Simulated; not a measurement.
Harmonic frequencies (cm⁻¹) at PBE0-D4/def2-TZVP from the program: 32, 37, 66, 239, 275, 378, 488, 576, 642, 650, 824, 834, 862, 871, 873, 914, 1092, 2178, 2186, 2197, 2312.

Each molecule was computed in one conformer, which needn't be the lowest.

(1) Which molecule is it?
A. `F[SiH2][O][GeH2][Cl]`
B. `F[SiH](Cl)[O][GeH3]`
C. `[F][GeH]([Cl])[O][SiH3]`
D. `F[SiH2]C#[C][GeH3]`

## Answers

(1) B.

Wall times of runs on species here: PBE0-D4/def2-TZVP vibrational analysis (4 runs), 2.3 to 9 min each. They ran on 2 to 4 threads of Arm Neoverse V1 or Arm Neoverse V2 (where recorded). Some shared hosts; development build.
